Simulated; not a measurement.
A set of 12 reactions (ligand exchange), with CCSD(T)/CBS values in kJ/mol:

```json
{"reaction": "`ClB(Cl)Br` + H₂S → `SB(Cl)Cl` + HBr", "ΔE": "-2.9"}
{"reaction": "`OC[SiH2]Br` + `[NH2][AlH2]` → `[AlH2][NH][SiH2]Br` + CH₃OH", "ΔE": "-79.2"}
{"reaction": "`C[SiH](C)CCl` + HCl → `C[SiH](Cl)CCl` + CH₄", "ΔE": "-110.5"}
{"reaction": "`[NH2][AlH][NH2]` + `[SiH3]N[SiH3]` → `[NH2][AlH][N]([SiH3])[SiH3]` + NH₃", "ΔE": "-18.5"}
{"reaction": "`S=C[SiH2][SeH]` + H–F → `F[SiH2][SeH]` + `C=S`", "ΔE": "-131.1"}
{"reaction": "`Cl[SiH2]B1CN1` + `N[SiH2]N` → `N[SiH2]N[SiH2]Cl` + `B1CN1`", "ΔE": "-77.9"}
{"reaction": "`N#[C][GeH3]` + `NB(O)Cl` → `NB(Cl)[O][GeH3]` + `C#N`", "ΔE": "7.1"}
{"reaction": "`[SeH][SiH2]Br` + `BO` → `BO[SiH2]Br` + H₂Se", "ΔE": "-25.2"}
{"reaction": "`[OH][Al]([SH])[O][SiH3]` + `N[SiH](N)Cl` → `N[SiH](Cl)N[SiH3]` + `[OH][Al]([OH])[SH]`", "ΔE": "57.0"}
{"reaction": "`BC(B)[SiH3]` + `O[SiH3]` → `BO[SiH3]` + `BC[SiH3]`", "ΔE": "-103.3"}
{"reaction": "`[CH3][Al]([OH])[O][SiH3]` + `[OH][SnH2][OH]` → `[OH][SnH2][O][SiH3]` + `[CH3][Al]([OH])[OH]`", "ΔE": "6.3"}
{"reaction": "`BN(CC)[SiH2]Cl` + `CN[SiH2]O` → `CN([SiH2]O)[SiH2]Cl` + `BNCC`", "ΔE": "-18.0"}
```

Program: an electronic-structure code. Geometries: PBE0-D4/def2-TZVP. ΔE: electronic, gas phase. CCSD(T)/CBS adds triple-zeta CCSD(T) − MP2 to the extrapolated MP2 energy (def2 sets, frozen cores). This one scheme is used for every species. DFT in def2-TZVPP. B3LYP here is the variant with VWN-RPA as its local correlation; programs differ in this. def2 core potentials past Kr. For Br, Ge, Se, Sn outer-core shells are correlated without core-valence functions, which leaves a few kJ/mol of doubt a bond. Scalar relativity is left out up to krypton. Each species was taken in one conformer, which may not be the lowest.

Task: Give the mean, mean absolute and largest difference (level minus CCSD(T)/CBS, kJ/mol) for: PBE0-D4, B3LYP-D4, ωB97X-V, ωB97M-V, B2PLYP, PBE, B3LYP, HF/def2-TZVPP, MP2/def2-TZVPP, SCS-MP2/def2-TZVPP, CCSD/def2-TZVPP, CCSD(T)/def2-TZVPP, SCS-MP2/def2-QZVPP, CCSD/CBS(def2). (Best estimate.)

Result: Computed: 
```json
{"level": "PBE0-D4", "mean": "3.1", "mean absolute": "4.7", "largest": "10.7"}
{"level": "B3LYP-D4", "mean": "-1.5", "mean absolute": "3.0", "largest": "-9.9"}
{"level": "ωB97X-V", "mean": "-0.5", "mean absolute": "2.6", "largest": "-8.0"}
{"level": "ωB97M-V", "mean": "-0.7", "mean absolute": "2.4", "largest": "-6.8"}
{"level": "B2PLYP", "mean": "-1.1", "mean absolute": "4.1", "largest": "-10.5"}
{"level": "PBE", "mean": "5.6", "mean absolute": "7.0", "largest": "17.0"}
{"level": "B3LYP", "mean": "0.0", "mean absolute": "6.6", "largest": "14.7"}
{"level": "HF/def2-TZVPP", "mean": "-6.2", "mean absolute": "13.5", "largest": "-30.9"}
{"level": "MP2/def2-TZVPP", "mean": "-0.7", "mean absolute": "1.6", "largest": "-5.1"}
{"level": "SCS-MP2/def2-TZVPP", "mean": "-2.0", "mean absolute": "3.3", "largest": "-7.0"}
{"level": "CCSD/def2-TZVPP", "mean": "-1.0", "mean absolute": "2.9", "largest": "-7.2"}
{"level": "CCSD(T)/def2-TZVPP", "mean": "-0.5", "mean absolute": "1.6", "largest": "-4.1"}
{"level": "SCS-MP2/def2-QZVPP", "mean": "-1.9", "mean absolute": "3.4", "largest": "-5.8"}
{"level": "CCSD/CBS(def2)", "mean": "-0.5", "mean absolute": "1.9", "largest": "-4.6"}
```

The largest T1 diagnostic in the set is 0.016, for `C=S` (customary mark 0.02).

CCSD(T)/CBS is a level of theory with its own doubt, and the functionals carry their triple-zeta basis error, so these figures describe this set and don't rank the functionals.

Wall-clock times of runs on species here (2 to 15 atoms): PBE0-D4/def2-TZVPP single point (48 runs), 0.15 to 6.5 s each on 2 to 4 threads, plus one NVIDIA H100 GPU for 2 of the runs; B97M-V/def2-TZVPP single point (40 runs), 0.45 to 13 s each on 2 to 4 threads; wB97M-V/def2-TZVPP single point (48 runs), 0.55 to 20 s each on 2 to 4 threads, plus one NVIDIA H100 GPU for 2 of the runs; CCSD(T)/def2-QZVPP single point (17 runs), 0.75 s to 8.8 min each on 2 to 4 threads, plus one NVIDIA H100 GPU for 3 of the runs; CCSD(T)/def2-TZVPP single point (48 runs), 0.25 s to 19 min each on 2 to 4 threads, plus one NVIDIA H100 GPU for 6 of the runs; PBE0-D4/def2-TZVP vibrational analysis (39 runs), 1.2 s to 2.9 min each on 2 to 4 threads. They ran on various AMD EPYC, Arm Neoverse and Intel Xeon processors (where recorded). Some hosts and some GPUs were shared, so the times are rough. The program was a development build.
